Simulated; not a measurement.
C2HBClF (`FC1=C(Cl)B1`). The species carries charge 0 and has multiplicity 1.

Z-matrix (Å, degrees):
```
C
C 1 1.336
F 1 1.306 2 140.4
B 1 1.467 2 63.8 3 180.0
Cl 2 1.684 1 143.0 3 0.0
H 4 1.181 1 154.6 2 -180.0
```

Task: List the harmonic frequencies (cm⁻¹, unscaled) at PBE0-D4/def2-TZVP. (Best estimate.)

Result: The calculation gave: 194, 281, 461, 605, 652, 815, 822, 881, 1238, 1327, 1785, 2771.

Task: Is this a minimum?

Result: Yes, all 12 modes are real.

Task: Give the ideal-gas thermochemistry at 298.15 K and 1 bar (rigid rotor, harmonic oscillator; point group Cs, symmetry number 1).

Result: Zero-point energy 70.8 kJ/mol; H(298) − E = 85.4 kJ/mol; entropy 299.7 J/(mol·K), of which translation 165.0, rotation 110.1, vibration 24.7; G(298) − E = -4.0 kJ/mol.

Task: And at 400, 500, 600, 800 and 1000 K?

Result: 
| T (K) | H − E (kJ/mol) | S (J/mol/K) | G − E (kJ/mol) |
| --- | --- | --- | --- |
| 400 | 93.2 | 322.3 | -35.7 |
| 500 | 102.0 | 341.9 | -68.9 |
| 600 | 111.6 | 359.4 | -104.0 |
| 800 | 132.6 | 389.4 | -179.0 |
| 1000 | 155.1 | 414.5 | -259.4 |

Wall times of runs on this molecule (6 atoms): PBE0-D4/def2-TZVP relaxation, 24 s; PBE0-D4/def2-TZVP vibrational analysis, 90 s. They ran on 2 threads of Arm Neoverse V1. The hosts were shared with other jobs. The program was a development build.
